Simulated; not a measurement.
Ideal-gas functions of ClH₃NOSV, SMILES `[NH2][V]([OH])(=[S])[Cl]` at 600 K and 1 bar, from a frequency run at PBE0-D4/def2-TZVP.

Molar mass 151.49 g/mol, point group C1 (symmetry number 1), electronic degeneracy 1, moments of inertia 191.06, 275.62, 316.582 u Å². Harmonic wavenumbers (cm⁻¹, unscaled): 154, 175, 203, 214, 231, 322, 359, 438, 465, 577, 597, 683, 767, 807, 1516, 3554, 3684, 3888.

Use S(trans) = R[1.5 ln M + 2.5 ln T − 1.1517]; rotational temperatures θ = 24.2544 K / I; S(rot) = R[ln(√π/σ · √(T³/θAθBθC)) + 1.5]; for each mode x = 1.438777 ν̃/T, S = R[x/(eˣ − 1) − ln(1 − e⁻ˣ)] and H = RT x/(eˣ − 1); 1 cm⁻¹ = 0.0119627 kJ/mol; R = 8.31446 J/(mol·K).

Task: By hand: the entropy, in J/(mol·K).

Result: Translation 186.0. Rotation: θ = 0.1269, 0.088, 0.0766 K, giving 126.4. Vibration, mode by mode: 16.64, 15.60, 14.38, 13.95, 13.33, 10.67, 9.81, 8.28, 7.83, 6.25, 6.01, 5.08, 4.33, 4.01, 1.04, 0.02, 0.01, 0.01, in all 137.2. Electronic 0.0. Sum 449.6 J/(mol·K).

Task: By hand: H − E and G − E in kJ/mol, counted from the electronic energy.

Result: Zero-point energy ½ × 18634 × 0.0119627 = 111.5; thermal vibration 41.9; translation, rotation and pV give 4 RT = 20.0. H − E = 173.4 kJ/mol, and G − E = 173.4 − 600 × 449.6/1000 = -96.4 kJ/mol.

Vibration gives 31 % of the entropy. The sum counts one conformer and one mirror image; others add a mixing term.

Wall-clock times of runs on this molecule (8 atoms): PBE0-D4/def2-TZVP relaxation, 23 s; PBE0-D4/def2-TZVP vibrational analysis, 40 s. They ran on one NVIDIA H100 GPU, with 2 threads of AMD EPYC 7R13. The hosts and some GPUs were shared, and the program was a development build.
